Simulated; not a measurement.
`BB(C)F` + `O[SiH3]` → `CB(F)O[SiH3]` + BH₃ at 700 K and 1 bar (cleavage of the B–B bond).

Isolated molecules relaxed with PBE0-D4/def2-TZVP; ΔE leaves out vibrations. CBS: MP2 limit from def2 TZ/QZ plus the TZ coupled-cluster correction, frozen cores. This one scheme is used for every species. Each species was taken in one conformer, which may not be the lowest.

```csv
species,CCSD(T)/CBS energy (Eh),H − E (kJ/mol),S (J/(mol·K))
`BB(C)F`,-190.46407,229.2,413.3
`O[SiH3]`,-366.69042,144.6,321.6
`CB(F)O[SiH3]`,-530.66692,274.6,484.7
BH₃,-26.55200,96.5,225.0
```

H − E and S are ideal-gas, rigid-rotor, harmonic terms from PBE0-D4/def2-TZVP, for one conformer and one mirror image of each species. 1 Eh = 2625.50 kJ/mol, R = 8.31446 J/(mol·K).

By hand: ΔE, ΔH, ΔS and ΔG.

ΔE = (-530.66692) + (-26.55200) − (-190.46407) − (-366.69042) = -0.06443 Eh = -169.2 kJ/mol. Δ(H − E) = 274.6 + 96.5 − 229.2 − 144.6 = -2.7, so ΔH = -171.9 kJ/mol. ΔS = 484.7 + 225.0 − 413.3 − 321.6 = -25.2 J/(mol·K). ΔG = -171.9 − 700 × (-25.2)/1000 = -154.3 kJ/mol.

By hand: the equilibrium constant, and the temperature at which ΔG would vanish if ΔH and ΔS stayed fixed.

log₁₀ K = −ΔG/(RT ln 10) = 11.5. ΔG = 0 at ΔH/ΔS = 6821 K, far beyond where these terms or the molecules hold.

ΔH outweighs TΔS. A doubt of 5 kJ/mol in ΔE shifts log₁₀ K by 0.4 here. Other conformers and mirror images would add mixing entropy, several J/(mol·K) or more a flexible species. Modes under 60 cm⁻¹, often nearly free rotors, make the harmonic entropy too high. These are equilibria of isolated gas molecules and say nothing of rates. Largest T1 diagnostic: 0.012 (customary marks: 0.02 for closed shells, 0.045 for open ones).

Wall-clock times of runs on species here (4 to 11 atoms): PBE0-D4/def2-TZVP relaxation (4 runs), 2 to 75 s each; PBE0-D4/def2-TZVP vibrational analysis (4 runs), 3.5 s to 2 min each. They ran on 2 to 4 threads of AMD EPYC 7B13 or Arm Neoverse V1 (where recorded). Some hosts were shared with other jobs. The program was a development build.
